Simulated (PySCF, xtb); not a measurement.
CH6AlOP, SMILES [CH3][Al]([OH])[PH2]. One conformer was computed; it need not be the lowest.

Harmonic wavenumbers (cm⁻¹) from xtb with GFN2-xTB at its own minimum, in rising order: 78, 93, 107, 147, 179, 376, 412, 484, 490, 514, 573, 593, 626, 884, 1130, 1290, 1454, 1458, 2183, 2263, 2940, 2949, 2962, 3764.

Problem. What does r2SCAN-D4/def2-SVP (PySCF) give at its own minimum? (Estimate from the structure and the level; the computed values follow.)

Solution. 30, 83, 130, 180, 194, 377, 380, 487, 519, 583, 640, 656, 693, 874, 1077, 1199, 1421, 1421, 2378, 2396, 3024, 3119, 3139, 3941. Paired by order, the mean absolute difference is 68 cm⁻¹ and the zero-point energies are 40.0 and 41.4 kcal/mol.
